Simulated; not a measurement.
A geometry optimisation was started from the structure below. C2H9FSi2 (intended: SMILES C[Si](C)(F)[SiH3]), positions of Si2 and C3 exchanged.

```xyz
14

C      1.0183    -1.4856    -0.2987
Si     0.8414     1.5538    -0.4592
C      0.2751     0.0412     0.4759
F      0.7688     0.1548     2.0840
Si    -1.9512    -0.0931     0.3873
H      0.6918    -1.5595    -1.3563
H      0.6792    -2.3840     0.2568
H      2.1248    -1.4200    -0.2566
H      0.3973     2.4603     0.0009
H      0.5150     1.4779    -1.5168
H      1.9478     1.6214    -0.4173
H     -2.3748    -0.1920    -1.0172
H     -2.3970    -1.2861     1.1219
H     -2.5365     1.1108     0.9953
```
Charge 0, spin multiplicity 1.

The numbers are results of PBE/def2-TZVP, restricted as run, not measurements.

After 10 energy evaluations the energy has fallen by 214.1 kcal/mol and it has relaxed, with no atom migrating, to the isomer that the exchange set up, SMILES CC(F)([SiH3])[SiH3]. Against the start: Newly counted as bonds: C1–C3 (1.87 → 1.52 Å), C3–F4 (1.69 → 1.45 Å). The end point (Cs): minimum.

Final geometry:
```xyz
14

C      0.8259    -1.3449    -0.1896
Si     0.8375     1.5094    -0.4542
C      0.1811    -0.0858     0.3786
F      0.5691     0.0181     1.7687
Si    -1.7317    -0.1876     0.3895
H      0.5584    -1.4665    -1.2505
H      0.4878    -2.2420     0.3519
H      1.9235    -1.2942    -0.1187
H      0.2517     2.7129     0.2076
H      0.4522     1.5035    -1.9010
H      2.3285     1.5394    -0.3398
H     -2.2278    -0.2729    -1.0205
H     -2.1488    -1.4149     1.1357
H     -2.3075     1.0254     1.0425
```

Another start of this set ends 70.4 kcal/mol lower at this level (the intended structure, SMILES C[Si](C)(F)[SiH3]; Cs). Bonds are judged by distance (1.2 times the sum of covalent radii, 1.32 for bridging hydrogen, 1.5 where pieces are held stiffly; atoms across a flat four-ring of two O, N, S or halogen bridges, and doubly bridged s-block atoms, are not joined).
